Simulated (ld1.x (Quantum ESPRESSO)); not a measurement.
## Pd: ultrasoft pseudisation with PBE, scalar-relativistic reference atom.

ld1.x (Quantum ESPRESSO) 7.5 was run on this input:

```
&input
   title='Pd', zed=46., rel=1, dft='PBE', iswitch=3,
   config='[Kr] 4d10 4f-2 5s0 5p0',
   nld=4, rlderiv=2.70, eminld=-6.0, emaxld=5.0, deld=0.02
 /
 &inputp
   pseudotype=3, tm=.true., lloc=-2, rcloc=1.40,
   nlcc=.false.,
   file_pseudopw='Pd.UPF', file_wfcaegen='ae.wfc', file_wfcncgen='nc.wfc', file_beta='beta', file_chi='chi', file_wfcusgen='us.wfc'
 /
8
5S  1  0   0.00   0.00  1.85  2.50  0.0
5S  1  0   0.00   1.10  1.85  2.50  0.0
4P  2  1   6.00   0.00  1.75  2.25  0.0
5P  3  1   0.00   0.00  1.75  2.25  0.0
4D  3  2  10.00   0.00  0.50  0.55  0.0
4D  3  2   0.00   1.20  0.50  0.55  0.0
4F  4  3  -2.00  -0.15  1.85  2.25  0.0
4F  4  3  -2.00   1.80  1.85  2.25  0.0
 &test
   configts(1)='4p6 4d10 5s0 5p0'
 /
```

Command:

```bash
ld1.x < Pd.in > Pd.out
```

Output (shortened: banner, matrices, multipoles, cross overlaps and the repeated all-electron block are left out):

```
[... start of the log left out ...]
      Wfc   4D  rcut= 0.495  Using Troullier-Martins method
      Wfc-us  4D rcutus= 0.547  Estimated cut-off energy=   703.75 Ry

      Wfc   4F  rcut= 1.861  Using Troullier-Martins method
      Wfc-us  4F rcutus= 2.274  Estimated cut-off energy=    26.70 Ry

      Wfc   4F  rcut= 1.861  Using Troullier-Martins method
      Wfc-us  4F rcutus= 2.274  Estimated cut-off energy=    28.53 Ry

       Warning: n=3, l=2 expected 0 nodes, found 1
       Setting wfc to zero for this iteration
       (This warning will only be printed once per wavefunction)

       Zero norm: self consistency problem; state:  2 (l=  2, j=0.0)

     ------------------- End of pseudopotential generation -------------------

     Computing logarithmic derivative in   2.69158

       Warning: n=2, l=1 expected 0 nodes, found 1
       Setting wfc to zero for this iteration
       (This warning will only be printed once per wavefunction)

       Zero norm: self consistency problem; state:  1 (l=  1, j=0.0)
       Zero norm: self consistency problem; state:  2 (l=  2, j=0.0)
       Zero norm: self consistency problem; state:  1 (l=  1, j=0.0)
       Zero norm: self consistency problem; state:  2 (l=  2, j=0.0)
       Zero norm: self consistency problem; state:  1 (l=  1, j=0.0)
       Zero norm: self consistency problem; state:  2 (l=  2, j=0.0)

 %%%%%%%%%%%%%%%%%%%%%%%%%%%%%%%%%%%%%%%%%%%%%%%%%%%%%%%%%%%%%%%%%%%%%%%%%%%%%%
     Error in routine run_pseudo (1):
     Errors in PS-KS equation
 %%%%%%%%%%%%%%%%%%%%%%%%%%%%%%%%%%%%%%%%%%%%%%%%%%%%%%%%%%%%%%%%%%%%%%%%%%%%%%

     stopping ...
```

The run stopped because the pseudo-atom solver did not find the valence states with the expected number of nodes, which is the usual sign of a ghost state.

The run took about 1.1 s on one core of a shared server CPU.
